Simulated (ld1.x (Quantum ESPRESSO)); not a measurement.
# Which change was made? (Pa, TM)

- Element: protactinium
- Generator: ld1.x (Quantum ESPRESSO) 7.5
- Type: norm-conserving Troullier–Martins (Kleinman–Bylander form)
- Functional: Wu–Cohen
- Relativity: scalar-relativistic
- Frozen core: [Xe] 4f14 5d10 6s2
- Valence charge: 11
- Reference configuration: 5f2 6p6 6d1 7s2 7p0
- Partial waves: 7s (bound): rc 2.75 bohr; 6d (bound): rc 2.65 bohr; 5f (bound): rc 1.90 bohr; 6p (bound): rc 2.45 bohr
- Local potential: the p channel
- Core correction: a·sin(br)/r model core, default radius (core density twice the valence density)

Cutoffs, loose and tight: the cutoffs (Ry, on a coarse ladder) from which the occupation-weighted sum of valence levels, in a spherical-Bessel basis at the reference potential, stays within 10 and 1 mRy of its value at 400 Ry. They do not see the model core or the augmentation charge, which bear on the density cutoff. Test errors are all-electron minus pseudo excitation energies from the reference, over the configurations 5f2 6p6 6d1 7s1 7p0; 5f2 6p6 6d1 7s0 7p0; 5f2 6p6 6d0 7s0 7p0; 5f2 6p6 6d0 7s2 7p1; 5f2 6p6 6d1 7s1 7p1; 5f2 6p6 6d1.5 7s1.5 7p0; 5f2 6p6 6d2 7s0 7p0; variants that change the core or the reference have their own tests. The largest error is taken over the tests solved by every variant that gives reliable tests at all, those not shown here included: 5f2 6p6 6d0 7s0 7p0; 5f2 6p6 6d1 7s0 7p0; 5f2 6p6 6d1 7s1 7p0; 5f2 6p6 6d1.5 7s1.5 7p0; 5f2 6p6 6d2 7s0 7p0.

The base gives: outcome: generated; cutoff, loose: 80 Ry; cutoff, tight: 90 Ry; bound ghosts: s; largest test error (meV): -29.

(1) After one change the result is: outcome: generated; cutoff, loose: 45 Ry; cutoff, tight: 50 Ry; bound ghosts: s; largest test error (meV): -24. Which change was it?
A. wave 5f (bound): rc 1.90 bohr becomes 5f (bound): rc 2.82 bohr
B. wave 5f (bound): rc 1.90 bohr becomes 5f (bound): rc 1.28 bohr
C. wave 5f (bound): rc 1.90 bohr becomes 5f (bound): rc 2.20 bohr

Results:

(1) A. The others give: wave 5f (bound): rc 1.90 bohr becomes 5f (bound): rc 1.28 bohr → outcome: generated; cutoff, loose: 110 Ry; cutoff, tight: 140 Ry; bound ghosts: s; largest test error (meV): -29 | wave 5f (bound): rc 1.90 bohr becomes 5f (bound): rc 2.20 bohr → outcome: generated; cutoff, loose: 60 Ry; cutoff, tight: 70 Ry; bound ghosts: s; largest test error (meV): -28.

Time and hardware: 4 timed runs behind this needed 2.2 s of wall time each, on one thread (processor not recorded).
